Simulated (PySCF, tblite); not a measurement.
Isomers of C8H11OP. Calculated harmonic vibrations of the isolated species, GFN2-xTB (tblite), most abundant isotopes, no scaling. Against measured fundamentals such values can be off by several per cent, at times by over 20. Modes of hydrogen on phosphorus can be 10 to 20 % off. One conformer each.

Electronic energies: PBE0/pcSseg-1 single points on the GFN2-xTB geometries (PySCF, gas phase).

```csv
SMILES,"electronic energy, lowest = 0 (kJ/mol)"
CC[P@H](=O)c1ccccc1,0.0
C=C(C)P(C)c1ccco1,168.9
CCc1coc(C2CC2)p1,172.5
```

Problem. How do GFN2-xTB zero-point energies change the relative energies?

Solution. 
```json
{"SMILES": "CC[P@H](=O)c1ccccc1", "ZPE (kJ/mol)": "437.1", "of it from modes above 1550 cm⁻¹": "214.2", "electronic (kJ/mol)": "0.0", "with ZPE, lowest = 0 (kJ/mol)": "0.0", "lowest mode (cm⁻¹)": "40", "rings": "1"}
{"SMILES": "C=C(C)P(C)c1ccco1", "ZPE (kJ/mol)": "434.3", "of it from modes above 1550 cm⁻¹": "221.4", "electronic (kJ/mol)": "168.9", "with ZPE, lowest = 0 (kJ/mol)": "166.2", "lowest mode (cm⁻¹)": "27", "rings": "1"}
{"SMILES": "CCc1coc(C2CC2)p1", "ZPE (kJ/mol)": "446.3", "of it from modes above 1550 cm⁻¹": "200.9", "electronic (kJ/mol)": "172.5", "with ZPE, lowest = 0 (kJ/mol)": "181.7", "lowest mode (cm⁻¹)": "20", "rings": "2"}
```

The zero-point energies span 12.0 kJ/mol, from `C=C(C)P(C)c1ccco1` to `CCc1coc(C2CC2)p1`. The order is unchanged.

Problem. And how do the electronic energies of GFN2-xTB itself compare?

Solution. `CC[P@H](=O)c1ccccc1` 0.0; `C=C(C)P(C)c1ccco1` 225.9; `CCc1coc(C2CC2)p1` 179.4 kJ/mol, lowest = 0. Against the energies above, taken from the same isomer `CC[P@H](=O)c1ccccc1`, the largest difference is 57.0 kJ/mol.

Wall-clock times with 21 atoms in the input, where recorded: PBE0/pcSseg-1 NMR shielding in PySCF (3 runs), 37 s to 2.5 min each. They ran on one thread of Arm Neoverse V1 or Arm Neoverse V2 (where recorded). Each time covers all that its run computed. Some hosts were shared, so the times are rough.
